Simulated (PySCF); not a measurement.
PySCF input:

```python
from pyscf import gto, scf, dft

mol = gto.M(
    atom='''
    O    -2.35775735   -0.38801892   -0.44689481
    B    -1.23494447    0.00069577   -0.24039824
    O    -0.01919353    0.47349117   -0.01841906
    B     1.23008676    0.11914067    0.23573654
    O     2.37998696   -0.16037002    0.46822743
    ''',
    basis='def2-tzvpd',
    charge=0,
    spin=0,
    verbose=4,
)

mf = scf.RHF(mol).density_fit(auxbasis='def2-universal-jkfit')
mf.conv_tol = 1e-9
mf.max_cycle = 100
mf.max_memory = 1500
mf.kernel()
if not mf.converged:
    mf = mf.newton()
    mf.kernel(mf.make_rdm1())
mf.analyze()
```

Question: What final total energy does it print?

Answer: -274.24943 Eh (HF/def2-TZVPD).
